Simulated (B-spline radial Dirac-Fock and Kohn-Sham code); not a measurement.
Hs²⁺: non-radiative channels of the N1 vacancy

System: the Hs²⁺ ion in the configuration [Rn] 5f14 6d5 7s1 (predicted ground configuration).

Input file task.json (cfg lists n, l and occupation; rrms is the nuclear radius in fm):

```json
{"items": [{
  "Z": 108,
  "q": 2,
  "cfg": [[1, 0, 2], [2, 0, 2], [2, 1, 6], [3, 0, 2], [3, 1, 6], [3, 2, 10], [4, 0, 2], [4, 1, 6], [4, 2, 10], [4, 3, 14], [5, 0, 2], [5, 1, 6], [5, 2, 10], [5, 3, 14], [6, 0, 2], [6, 1, 6], [6, 2, 5], [7, 0, 1]],
  "A": 269,
  "rrms": 5.9666,
  "do": ["binding", "quiet", "decay"],
  "holes": ["K", "L1", "L2", "L3", "M1", "M2", "M3", "M4", "M5", "N1", "N2", "N3", "N4", "N5", "N6", "N7"]
}]}
```

Launch: `python xray_run.py task.json out`

Method: a relativistic independent-particle model: LDA orbitals of the hole state, radiative multipoles to third order, Auger rates from the Coulomb interaction with a continuum orbital, Dirac-Fock energies. Computed with a radial finite-basis atomic code. Kinetic energies are configuration averages from the vacuum level; the two-hole energies are estimated from single-hole states.

```
transition  kinetic energy (eV)  width (meV)  share (%)
   N1-N3O1                109.7          692        4.7
   N1-N2O6                140.2         1650       11.3
   N1-N2O7                144.9         1770       12.1
   N1-N3O2                212.6          915        6.2
   N1-N3O3                378.7          525        3.6
   N1-N4O1                471.3          357        2.4
   N1-N3O4                530.3          384        2.6
   N1-N3O5                555.1          475        3.2
   N1-N5O1                571.4          485        3.3
   N1-N3O7                739.9          292        2.0
   N1-N6N7                856.8          341        2.3
   N1-N7N7                886.7          305        2.1
   N1-N6O1               1048.1          429        2.9
   N1-N7O1               1076.4          548        3.7
   N1-N6O3               1317.0          359        2.5
   N1-N7O3               1345.3          337        2.3
```

Coster-Kronig rates are the weakest part of this model and often come out 1.5 to 2.5 times too large. The listed channels hold 67 % of the non-radiative rate. Summed by principal shells, of 14.7 eV in all: NNO 74.1 %, NNP 12.1 %, NNN 7.9 %, NOO 4.5 %, NOP 0.9 %, NNQ 0.3 %.
